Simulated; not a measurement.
Input:

Input:
```yaml
crystal:
  periodic: [false, false, false]
  atoms:
    - {symbol: Si, position_ang: [-1.71605935, -0.16426501, 0.11213644]}
    - {symbol: As, position_ang: [0.77497313, 0.07429075, -0.05062150]}
    - {symbol: H, position_ang: [-1.90455372, 1.07396271, -0.78733721]}
    - {symbol: H, position_ang: [-1.72429042, 0.68390134, 1.39990077]}
    - {symbol: H, position_ang: [0.95139032, -0.76361090, -1.32847615]}
    - {symbol: H, position_ang: [1.12817154, -1.14613761, 0.81651183]}
basis:
  gaussian:
    orbitals: def2-SVP
total_charge: -1
magnetization: {spin_polarized: false}
correlation: {method: ccsd_t, electrons: outside_noble_gas}
```

Which total energy does the run end on?

-2525.34401 Eh (CCSD(T)/def2-SVP). The basis has 70 functions.

It need not be the lowest isomer of its formula. Whether it binds its extra electron was not tested at this geometry.
